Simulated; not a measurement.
Total energies of CH₆GaNOSi (`C=N[SiH](O)[GaH2]`).

```json
{"atom": "C1", "x (Å)": "-1.005", "y (Å)": "-0.153", "z (Å)": "-1.826"}
{"atom": "N2", "x (Å)": "-1.321", "y (Å)": "0.274", "z (Å)": "-0.687"}
{"atom": "Si3", "x (Å)": "-0.424", "y (Å)": "0.067", "z (Å)": "0.798"}
{"atom": "O4", "x (Å)": "-0.385", "y (Å)": "1.530", "z (Å)": "1.561"}
{"atom": "Ga5", "x (Å)": "1.915", "y (Å)": "-0.562", "z (Å)": "0.609"}
{"atom": "H6", "x (Å)": "-1.657", "y (Å)": "0.031", "z (Å)": "-2.688"}
{"atom": "H7", "x (Å)": "-0.086", "y (Å)": "-0.721", "z (Å)": "-2.043"}
{"atom": "H8", "x (Å)": "-1.240", "y (Å)": "-0.923", "z (Å)": "1.562"}
{"atom": "H9", "x (Å)": "-1.219", "y (Å)": "2.003", "z (Å)": "1.616"}
{"atom": "H10", "x (Å)": "2.607", "y (Å)": "-0.801", "z (Å)": "-0.788"}
{"atom": "H11", "x (Å)": "2.816", "y (Å)": "-0.745", "z (Å)": "1.886"}
```

Total charge 0; spin multiplicity 1. Correlated methods include outer-core shells of Ga, which these sets cover unevenly. Scalar relativity is left out up to krypton. The structure was optimised at the PBE0-D4/def2-TZVP level. It is one conformer, not always the lowest. Basis def2-TZVPP.

RPA on PBE orbitals: Hartree–Fock energy of these orbitals -2382.88686 Eh, correlation -1.53370 Eh (frozen core).

```csv
functional,energy without D4 (Eh),D4 term (kJ/mol)
LDA (SPW92),-2380.57660,–
PBE,-2385.49494,-25.5
r2SCAN,-2386.01060,-6.3
PBE0,-2385.56888,-21.9
HSE06 (plane-wave form),-2385.55311,-20.6
BHLYP,-2386.02170,-34.3
LC-ωPBE,-2385.68966,–
ωB97X-V,-2385.86246,–
ωB97M-V,-2385.95053,–
PBE-QIDH,-2385.12234,–
```

(1) Give the same for revPBE, BLYP, B97M-V, B3LYP, r2SCANh, r2SCAN0, CAM-B3LYP, B2PLYP. (An estimate is asked.)

B3LYP takes the VWN-RPA correlation (the form of Gaussian; ORCA's B3LYP/G). HSE06 is the plane-wave form, built on full-range PBE exchange. The double hybrids freeze the cores in their second-order part.

Results:

(1) The calculation gave: 
| functional | energy without D4 (Eh) | D4 term (kJ/mol) |
| --- | --- | --- |
| revPBE | -2385.88401 | -70.4 |
| BLYP | -2386.15983 | -54.9 |
| B97M-V | -2385.67031 | – |
| B3LYP | -2386.21900 | -41.4 |
| r2SCANh | -2385.98790 | -6.8 |
| r2SCAN0 | -2385.95565 | -7.5 |
| CAM-B3LYP | -2386.19602 | -22.6 |
| B2PLYP | -2385.52867 | – |

LC-ωPBE has ω = 0.4 bohr⁻¹.

Wall times of runs on this molecule (11 atoms): LC-wPBE/def2-TZVPP single point, 5.5 s on 2 threads; PBE0-D4/def2-TZVPP single point, 6.5 s on 2 threads; B97M-V/def2-TZVPP single point, 16 s on 2 threads; wB97M-V/def2-TZVPP single point, 22 s on 2 threads; PBE0-D4/def2-TZVP relaxation, 74 s on one NVIDIA H100 GPU, with 2 threads; PBE0-D4/def2-TZVP vibrational analysis, 2.2 min on one NVIDIA H100 GPU, with 2 threads. The processor was AMD EPYC 7R13. The hosts and some GPUs were shared with other jobs. The program was a development build.
